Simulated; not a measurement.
Geometry (Å), basis def2-TZVPD:
```xyz
1

Tl     0.00000     0.00000     0.00000
```

Output of a run of the program:

```
Functional definition: B2PLYP
integrals: 0.01 GiB planned
338 factors; integrals over basis functions are off by at most 1.7e-4 eV
mean field: 0.14 GiB planned
mean field evaluation 1: about -4684.1804 eV, gradient 1.1e1 eV
mean field evaluation 2: about -4684.1863 eV, gradient 1.1e1 eV
mean field evaluation 4: about -4684.9286 eV, gradient 6.6e-1 eV
mean field evaluation 8: about -4684.9365 eV, gradient 8.8e-3 eV
mean field evaluation 16: about -4684.9365 eV, gradient 1.8e-6 eV
mean field evaluation 32: about -4683.8204 eV, gradient 1.6e-2 eV
mean field evaluation 64: about -4684.9299 eV, gradient 8.0e-1 eV
mean field -4684.93652565 eV, -172.1682417537 hartree, gradient 1.7e-6 eV, S^2 2.004650; 5 other end points of the search recorded, 0 dependent functions left out
9 core orbitals not correlated
reference -4684.93661260 eV, -172.1682449489 hartree; 3, 1 occupied and 44, 46 virtual orbitals, 338 factors
second order -1.20388581 eV of doubles, -0.00000000 eV of singles
Total energy: -4685.26166177 eV, -172.1801902856 hartree
```

Question: Write an input that produces this run.

Answer: This is not unique; one that fits is 
Input:
```yaml
crystal:
  periodic: [false, false, false]
  atoms:
    - {symbol: Tl, position_ang: [0.00000000, 0.00000000, 0.00000000]}
basis:
  gaussian:
    orbitals: def2-TZVPD
hamiltonian:
  xc: {name: B2PLYP}
total_charge: -1
magnetization: {spin_polarized: true, initial_magnetization: 2}
correlation: {electrons: outside_noble_gas}
scf: {lower_state_search: full}
```
